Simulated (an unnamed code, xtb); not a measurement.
GFN2-xTB against PBE0-D3(BJ) for InBr3, multiplicity 1. Each level is taken at its own relaxed geometries (xtb for GFN2-xTB; the unnamed code for the rest; where no basis is named, def2-TZVP with def2 ECPs; DFT functionals carry a dispersion term only where D3 is named).

The structure compared is the lowest at PBE0-D3(BJ) among those that both levels reach and that pass the checks made (modes over 15 cm⁻¹, clear bonding, no singlet with degenerate open orbitals and, where defined, T1 under 0.022 for singlets or 0.03 for open shells and <S²> within 0.1 of the pure value). Its geometry at PBE0-D3(BJ):

```xyz
4

In    -0.0001     0.0000     0.0000
Br    -1.8555    -1.5737    -0.1467
Br    -0.1845     2.2013    -1.0298
Br     2.0401    -0.6277     1.1766
```
Charge 0, spin multiplicity 1.

| quantity | GFN2-xTB | PBE0-D3(BJ) | GFN2-xTB − PBE0-D3(BJ) |
|---|---|---|---|
| mean Br–In bond (Å) | 2.492 | 2.437 | +0.054 |
| highest mode (cm⁻¹) | 253 | 286 | -33 |
| harmonic zero-point energy (kcal/mol) | 1.20 | 1.41 | -0.21 |

The ab initio and DFT runs are restricted. Only some starts were tried; other isomers or loose complexes may lie lower. Modes are matched by rank, not by symmetry. 

PBE0-D3(BJ) is itself an approximate functional, so these are differences between two approximations. Differences are taken before rounding.
Bonds are judged by distance (1.2 times the sum of covalent radii, 1.32 for bridging hydrogen, 1.5 where pieces are held stiffly; atoms across a flat four-ring of two O, N, S or halogen bridges, and doubly bridged s-block atoms, are not joined).
